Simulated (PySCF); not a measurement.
What settings do to a single point of [Pb(CCH)3]+

The sound run of [Pb(CCH)3]+ (singlet) uses PySCF 2.14.0, RKS B3LYP, Pb def2-SVP with ECP60, C def2-SVP, H def2-SVP; non-relativistic Hamiltonian with scalar-relativistic core potentials where named; density fitting; no spin-orbit coupling, grid (50, 194), threshold 1e-8 Eh and 55 cycles, at the relaxed geometry:

```xyz
10

Pb    0.0000    0.0000   -0.7636
C     2.0922    0.0000   -0.7632
C     3.3093    0.0000   -0.7633
H     4.3894    0.0001   -0.7639
C    -1.0461    1.8119   -0.7632
C    -1.6547    2.8659   -0.7633
H    -2.1947    3.8013   -0.7639
C    -1.0461   -1.8119   -0.7632
C    -1.6546   -2.8659   -0.7633
H    -2.1946   -3.8013   -0.7639
```

There Pb1 has a Mulliken charge of 0.87 e and the dipole about the centre of mass is 0.00 D. Each run below changes one thing and starts from free metal ions and neutral atoms unless it says otherwise; with 55 cycles, smearing, a level shift and second-order steps follow where DIIS fails, and their cycles count. Energy shifts count from the sound run.

```
                                                       change    outcome  cycles  energy shift (eV)  largest force component (eV/Å)  charge on Pb1 (e)  dipole about the centre of mass (D)
                       C8 put 0.8 Å from Pb1, limit 93 cycles  converged      15             199.18                          792.00               1.05                                 0.09
                                       all coordinates × 1.12  converged      12               4.46                            7.29               1.08                                 0.00
                                               grid (40, 110)  converged      10            -0.0036                            0.04               0.87                                 0.00
start from a density of up to 30 smeared cycles (not counted)  converged       9             0.0000                            0.02               0.87                                 0.00
```

How does the run with this change end: spin (2S) set to 8, limit 75 cycles?

outcome converged, cycles 21, energy shift (eV) 18.24, largest force component (eV/Å) 14.17, charge on Pb1 (e) 0.36, dipole about the centre of mass (D) 1.02.

Unsound on purpose, so not properties of the compound: C8 put 0.8 Å from Pb1, limit 93 cycles; spin (2S) set to 8, limit 75 cycles.

Forces carry noise of the integration grid, about 0.01 to 0.03 eV/Å.

Timing: 7 timed runs behind this (inputs of 10 atoms) took 7.1 s to 2 min of wall time each (median 11 s), on 2 threads of Arm Neoverse N1. The hosts were shared, so the times are rough.
